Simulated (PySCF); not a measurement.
**U⁶⁶⁺: ionisation energy**

U⁶⁶⁺ [Ar] 3d8 [3d3/2^4 3d5/2^4, M_J = 4] → U⁶⁷⁺ [Ar] 3d7 [3d3/2^4 3d5/2^3, M_J = 9/2], as a difference of total energies. Calculation: PySCF 2.14, in an even-tempered Gaussian basis (15 s from 23 bohr⁻², ratio 2.8; 13 p from 29 bohr⁻², ratio 2.8; 8 d from 29 bohr⁻², ratio 2.8; 3 f from 100 bohr⁻², ratio 3); the two-component X2C-1e Hamiltonian. Correlated levels: [Ne] frozen; the 72 highest virtual spinors dropped. "Screened" scales the spin-orbit matrix elements by Boettger's factors to mimic the two-electron term; Breit and QED terms are absent.

| method | ionisation energy (eV) |
| --- | --- |
| GHF (spin-free) | 7807.5 |
| GMP2 (spin-free) | 7808.8 |
| GHF (screened spin-orbit) | 7731.6 |
| GMP2 (screened spin-orbit) | 7732.7 |

Breit and QED terms and the two-electron picture change are absent.

The spin-free rows relax to the high-spin LS determinant and lack the spin-orbit shift.

The labels give the starting determinants; with spin-orbit coupling the two ends relaxed to ⟨J²⟩ = 20.00, ⟨L²⟩ = 13.48, ⟨S²⟩ = 1.84 and ⟨J²⟩ = 24.75, ⟨L²⟩ = 16.65, ⟨S²⟩ = 2.50.

For comparison: 7730 ± 40 eV (theoretical estimate listed by NIST; NIST Atomic Spectra Database, ionization energies).
